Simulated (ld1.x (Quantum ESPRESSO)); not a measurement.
Varying the PAW potential for tungsten

Base potential:

```
Element                 : tungsten (W)
Generator               : ld1.x (Quantum ESPRESSO) 7.5
Type                    : PAW
Functional              : PBE
Relativity              : scalar-relativistic
Frozen core             : [Xe]
Valence charge          : 20
Reference configuration : 4f13 5d5 6s2 6p0
Partial waves           : 6s (bound): rcut 2.20, rcutus 2.80 bohr; 6s channel at -0.05 Ry: rcut 2.20, rcutus 2.80 bohr; 6p (bound, empty): rcut 2.40, rcutus 2.90 bohr; 6p channel at 1.9 Ry: rcut 2.40, rcutus 2.90 bohr; 5d (bound): rcut 2.70, rcutus 2.95 bohr; 5d channel at -0.1 Ry: rcut 2.70, rcutus 2.95 bohr; 4f (bound): rcut 1.05, rcutus 1.25 bohr; 4f channel at -0.7 Ry: rcut 1.05, rcutus 1.25 bohr
Local potential         : all-electron potential smoothed inside 1.45 bohr (lloc = -2)
Core correction         : Bessel-smoothed model core inside 0.60 bohr
Augmentation charge     : PSQ, inside the norm-conserving radii
```

All-electron outer shells of the reference configuration (PBE, scalar-relativistic, ld1.x):

```
shell  level (eV)  outermost node (bohr)  outermost maximum (bohr)
   5s      -83.05                   0.53                      0.95
   5p      -46.14                   0.57                      1.07
   4f      -42.17                      –                      0.43
   6s       -5.82                   1.26                      2.61
   5d       -5.49                   0.63                      1.43
   6p       -1.32                   1.50                      3.65
```

Cutoffs, loose and tight: the cutoffs (Ry, on a coarse ladder) from which the occupation-weighted sum of valence levels, in a spherical-Bessel basis at the reference potential, stays within 10 and 1 mRy of its value at 400 Ry. They do not see the model core or the augmentation charge, which bear on the density cutoff. Test errors are all-electron minus pseudo excitation energies from the reference, over the configurations 4f14 5d4 6s2 6p0; 4f14 5d4 6s1 6p0; 4f14 5d4 6s0 6p0; 4f13 5d4 6s2 6p0; 4f14 5d3 6s2 6p0; 4f14 5d5 6s0 6p0; 4f14 5d4 6s0 6p1. A dash means not determined; rows that change the core or the reference have their own tests.

A true bound ghost makes a file unfit for plane-wave use even where its test errors are small: the radial tests pick states by their node count and pass the ghost by. Where a test does run into it, the solver fails or the error is huge.

Cutoffs are not given where the Bessel-basis levels miss the radial ones by over 6 mRy, ghosts where they miss by over 20 mRy; a channel whose overlap is not positive is not tested.

A file whose overlap is not positive is unfit for use, and its test errors describe a broken file.

```tsv
change	outcome	cutoff, loose	cutoff, tight	bound ghosts	largest test error (meV)
base	generated	120 Ry	200 Ry	s, d	test run stopped at test 4 of 7 (negative rho), 3 before it not solved
waves 6s (bound): rcut 1.82, rcutus 1.92 bohr; 6s channel at -0.05 Ry: rcut 1.82, rcutus 1.92 bohr	failed: new_paw_hamiltonian: negative rho	–	–	–	–
waves 6s (bound): rcut 2.10, rcutus 2.22 bohr; 6s channel at -0.05 Ry: rcut 2.10, rcutus 2.22 bohr	failed: new_paw_hamiltonian: negative rho	–	–	–	–
waves 6s (bound): rcut 2.20, rcutus 2.48 bohr; 6s channel at -0.05 Ry: rcut 2.20, rcutus 2.48 bohr	generated	120 Ry	200 Ry	s, d	test run stopped at test 4 of 7 (negative rho), 3 before it not solved
waves 6s (bound): rcut 2.20, rcutus 3.14 bohr; 6s channel at -0.05 Ry: rcut 2.20, rcutus 3.14 bohr	generated	120 Ry	200 Ry	s, d	test run stopped at test 4 of 7 (negative rho), 3 before it not solved
waves 6s (bound): rcut 2.20, rcutus 3.58 bohr; 6s channel at -0.05 Ry: rcut 2.20, rcutus 3.58 bohr	generated	120 Ry	200 Ry	s, d	test run stopped at test 4 of 7 (negative rho), 3 before it not solved
waves 6s (bound): rcut 2.20, rcutus 3.86 bohr; 6s channel at -0.05 Ry: rcut 2.20, rcutus 3.86 bohr	generated, overlap not positive	–	–	d (s not tested, overlap not positive)	test run stopped at test 4 of 7 (negative rho), 3 before it not solved
waves 6s (bound): rcut 2.20, rcutus 4.08 bohr; 6s channel at -0.05 Ry: rcut 2.20, rcutus 4.08 bohr	generated, overlap not positive	–	–	d (s not tested, overlap not positive)	test run stopped at test 4 of 7 (negative rho), 3 before it not solved
```

Reading the sweep of the s radius (base included, trends over the rows without a ghost): Bound ghosts are found at 2.48, 2.8, 3.14, 3.58, 3.86, 4.08 bohr. Every judged row has one, so this setting neither creates nor removes them. The generation fails at 1.92, 2.22 bohr.

Time and hardware: 8 timed runs behind this (2 unconverged or failed) lasted 0.67 to 1.9 s of wall time each (median 1.8 s), on one thread (processor not recorded).
